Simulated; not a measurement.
Results of a calculation; reference values are marked as such.
Q: Coherent X-ray form factor from a spherical all-electron density. Level of theory: scalar-relativistic Kohn-Sham, PBE, spin-polarised, spherical densities, finite nucleus; Fermi nuclear charge, rms radius of each element as measured or else 0.836 A^(1/3) + 0.57 fm (a radial shooting solver on a logarithmic mesh with Libxc functionals).

| sin(theta)/lambda (1/angstrom) | f0 (electrons) |
|---|---|
| 0.05 | 102.470 |
| 0.1 | 98.720 |
| 0.15 | 94.079 |
| 0.2 | 89.226 |
| 0.25 | 84.376 |
| 0.3 | 79.633 |
| 0.4 | 70.841 |
| 0.5 | 63.337 |
| 0.6 | 57.127 |
| 0.8 | 47.685 |
| 1 | 40.890 |
| 1.25 | 34.584 |
| 1.5 | 29.592 |
| 2 | 21.761 |

The species is in the configuration that NIST lists as its ground one. Which atom or ion scatters so?

A: Neutral rutherfordium, [Hg] 5f14 6p(up 3, down 3) 6d2 7s2. Extrapolating in s^2 from the first two rows gives f0(0) = 103.7, near the electron count 104; among species with that count, the fall with angle is slower the higher Z, and the table is that of Z = 104; from so few rows the species is fixed only to a neighbour or two.

Cost: the calculation behind this needed 0.34 s on one thread (processor not recorded).
